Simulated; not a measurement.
A set of 12 reactions (redistribution), with CCSD(T)/CBS values in kJ/mol:

```json
{"reaction": "`CC[O][Zr]([OH])([F])[Cl]` + `O=C=[N][AlH2]` → `O=C=[N][Zr]([OH])([F])[Cl]` + `CC[O][AlH2]`", "ΔE": "25.5"}
{"reaction": "`C[SiH2]O[SiH2]Cl` + `C=NC[SiH3]` → `C=N[SiH2]C` + `[SiH3]CO[SiH2]Cl`", "ΔE": "122.6"}
{"reaction": "`P[SiH2][GaH2]` + `C#C[SiH2][AlH][Cl]` → `P[SiH2][AlH][Cl]` + `C#C[SiH2][GaH2]`", "ΔE": "-2.0"}
{"reaction": "`C[SiH](C)[SiH2]Cl` + `O[CH]([SiH3])[SnH3]` → `C[SiH](C)[SnH3]` + `OC([SiH3])[SiH2]Cl`", "ΔE": "-49.5"}
{"reaction": "`S[SiH](S)Cl` + `C[O][Ge]([OH])([Cl])[Cl]` → `O[SiH](S)Cl` + `C[O][Ge]([SH])([Cl])[Cl]`", "ΔE": "-57.0"}
{"reaction": "`BN[SiH2]Cl` + `C=CCS[SiH3]` → `[SiH3]SC[SiH2]Cl` + `BNC=C`", "ΔE": "67.4"}
{"reaction": "`O=C=N[Si](F)(Cl)Cl` + `BC(C)C` → `C[Si](F)(Cl)N=C=O` + `BC(C)Cl`", "ΔE": "71.0"}
{"reaction": "`[BH2][SnH2][SiH2][SiH3]` + `[SiH3][SiH2][GeH2][SiH2][SiH3]` → `[SiH3][SiH2][SiH2][GeH2][SiH2][SiH3]` + `[BH2][SnH2][SiH3]`", "ΔE": "0.0"}
{"reaction": "`[OH][Sn]([OH])([OH])[Br]` + `[Cl][Zn][Cl]` → `[OH][Sn]([OH])([OH])[Cl]` + `[Cl][Zn][Br]`", "ΔE": "-2.0"}
{"reaction": "`C=N[SiH2]O[SiH3]` + `C[SiH2]C[SiH2]O` → `O[SiH2][SiH2]O[SiH3]` + `C=NC[SiH2]C`", "ΔE": "141.1"}
{"reaction": "`[SiH3]Br` + `[CH3][Al]([OH])[CH2]F` → `FC[SiH2]Br` + `[CH3][AlH][OH]`", "ΔE": "-5.3"}
{"reaction": "`OCB[SiH3]` + `[SiH3][AlH][GeH3]` → `[SiH3][BH][AlH][SiH3]` + `O[CH2][GeH3]`", "ΔE": "72.6"}
```

Gas-phase electronic energies from the program, PBE0-D4/def2-TZVP geometries. CCSD(T)/CBS adds triple-zeta CCSD(T) − MP2 to the extrapolated MP2 energy (def2 sets, frozen cores). DFT in def2-TZVPP. Elements past krypton have def2 core potentials. For Br, Ga, Ge, Sn, Zr outer-core shells are correlated without core-valence functions, which leaves a few kJ/mol of doubt a bond. Scalar relativity is left out up to krypton. One conformer a species, not always the lowest. Close contacts that the SMILES don't draw, and that count in the energies: Cl···B 2.13 Å in `BC(C)Cl`.

(1) Give the mean, mean absolute and largest difference (level minus CCSD(T)/CBS, kJ/mol) for: PBE-D4, r2SCAN-D4, PBE0-D4, ωB97M-V, B2PLYP, PBE, PBE0, MP2/def2-TZVPP, CCSD/def2-TZVPP, CCSD(T)/def2-TZVPP, HF/def2-QZVPP, MP2/def2-QZVPP, HF/CBS(def2), MP2/CBS(def2). (An estimate is asked.)

The largest T1 diagnostic in the set is 0.017, for `O=C=[N][Zr]([OH])([F])[Cl]` (customary mark 0.02).

CCSD(T)/CBS is a level of theory with its own doubt, and the functionals carry their triple-zeta basis error, so these figures describe this set and don't rank the functionals.

## Answers

(1) The program gave:
```json
{"level": "PBE-D4", "mean": "-5.4", "mean absolute": "7.2", "largest": "-27.3"}
{"level": "r2SCAN-D4", "mean": "-2.1", "mean absolute": "3.1", "largest": "-9.2"}
{"level": "PBE0-D4", "mean": "-3.1", "mean absolute": "4.3", "largest": "-16.6"}
{"level": "ωB97M-V", "mean": "-1.2", "mean absolute": "2.6", "largest": "-5.5"}
{"level": "B2PLYP", "mean": "-0.5", "mean absolute": "1.7", "largest": "-3.2"}
{"level": "PBE", "mean": "-4.9", "mean absolute": "7.4", "largest": "-26.9"}
{"level": "PBE0", "mean": "-2.7", "mean absolute": "4.5", "largest": "-16.1"}
{"level": "MP2/def2-TZVPP", "mean": "1.2", "mean absolute": "1.8", "largest": "8.8"}
{"level": "CCSD/def2-TZVPP", "mean": "0.4", "mean absolute": "1.1", "largest": "4.6"}
{"level": "CCSD(T)/def2-TZVPP", "mean": "-0.5", "mean absolute": "0.9", "largest": "-2.3"}
{"level": "HF/def2-QZVPP", "mean": "3.5", "mean absolute": "5.7", "largest": "23.4"}
{"level": "MP2/def2-QZVPP", "mean": "1.5", "mean absolute": "2.3", "largest": "10.3"}
{"level": "HF/CBS(def2)", "mean": "3.6", "mean absolute": "5.8", "largest": "23.5"}
{"level": "MP2/CBS(def2)", "mean": "1.6", "mean absolute": "2.5", "largest": "10.6"}
```

Wall times of runs on species here (3 to 20 atoms): PBE-D4/def2-TZVPP single point (48 runs), 0.8 to 12 s each on 2 to 4 threads, plus one NVIDIA H100 GPU for 8 of the runs; r2SCAN-D4/def2-TZVPP single point (48 runs), 1.8 to 17 s each on 2 to 4 threads, plus one NVIDIA H100 GPU for 8 of the runs; wB97M-V/def2-TZVPP single point (48 runs), 2.8 to 42 s each on 2 to 4 threads, plus one NVIDIA H100 GPU for 8 of the runs; MP2/def2-QZVPP single point (45 runs), 3.2 to 69 s each on 2 to 4 threads, plus one NVIDIA H100 GPU for 10 of the runs; CCSD(T)/def2-QZVPP single point, 89 s on 4 threads; PBE0-D4/def2-TZVP vibrational analysis (36 runs), 5.5 s to 7.1 min each on 2 to 4 threads, plus one NVIDIA H100 GPU for 3 of the runs. They ran on various AMD EPYC, Arm Neoverse and Intel Xeon processors (where recorded). Some hosts and some GPUs were shared, and the program was a development build.
